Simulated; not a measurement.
A nudged elastic band was laid between two geometries of F3H2NTi + H2S (10 atoms, charge 0, multiplicity 1).

These are results of an electronic-structure code, RKS B3LYP-D4/def2-SVP, not measurements.

- movable images: 5
- climbing image: yes
- spring: 5.0 eV/Å²
- optimiser: quadratic models (default)
- start path: through a guess of the saddle point
- force threshold: 0.05 eV/Å
- iteration limit: 60
- end points: relaxed

First end point:

```xyz
10
Properties=species:S:1:pos:R:3
Ti 0.425 -0.083 -0.001
N 0.190 0.139 1.809
H 0.892 0.046 2.542
H -0.727 0.420 2.175
F 1.875 -1.021 -0.246
F 0.584 1.482 -0.782
F -1.049 -0.825 -0.630
S -3.318 0.231 1.738
H -2.841 -0.252 0.566
H -3.257 -0.988 2.322
```

Last end point:

```xyz
10
Properties=species:S:1:pos:R:3
Ti -0.300 0.202 -0.063
N -0.572 -0.582 2.094
H -1.222 -1.366 2.175
H 0.346 -0.921 2.391
F 0.901 1.189 0.760
F -0.225 0.837 -1.686
F 0.137 -1.483 -0.314
S -2.561 0.791 0.065
H -2.871 0.349 1.305
H -0.858 0.133 2.766
```

(1) Which bonds break or form, and what moves?

(2) Give the energies along the band, and the barrier.

(3) What is the geometry of the highest image?

(4) What are the harmonic wavenumbers there?

Answers

(1) Bonds broken: S8–H10. Bonds formed: Ti1–S8, N2–H10. F3H2NTi + H2S becomes F3H4NSTi.

(2) The run converged. The highest image is number 3 of 0 to 6, 0.56 eV above the first end and 1.28 eV above the last; the last end lies 0.73 eV below the first. A vibrational analysis at the climbing image gives one clearly imaginary mode, 1048i cm⁻¹: a first-order saddle point. The orbitals stay closed-shell, which can raise the energy where a bond breaks towards radicals; this wasn't checked here.

```
image  path coordinate (Å)  energy (eV)  S8–H10 (Å)  Ti1–S8 (Å)  N2–H10 (Å)
    0                 0.00         0.00        1.35        4.14        3.66
    1                 1.47         0.01        1.35        3.67        3.62
    2                 2.95         0.07        1.35        3.47        2.85
    3                 4.42         0.56        1.57        2.80        1.41
    4                 6.40        -0.51        2.79        2.38        1.02
    5                 8.37        -0.69        3.08        2.34        1.02
    6                10.35        -0.73        3.26        2.34        1.02
```

(3) 
```xyz
10
Properties=species:S:1:pos:R:3
Ti -0.146 -0.109 0.108
N -0.301 -0.154 2.119
H -0.031 -1.035 2.565
H 0.181 0.606 2.608
F 1.471 -0.779 0.082
F 0.122 1.440 -0.627
F -0.988 -1.357 -0.769
S -2.691 0.770 0.865
H -3.204 -0.462 0.643
H -1.639 0.231 1.898
```

(4) 1048i, 76, 102, 143, 171, 199, 219, 237, 248, 419, 458, 515, 575, 617, 670, 752, 793, 845, 1263, 1377, 1507, 2676, 3464, 3559 cm⁻¹.

Time of the run: 5.6 min on 4 threads of Arm Neoverse V2 (shared host), peak memory 0.37 GiB.
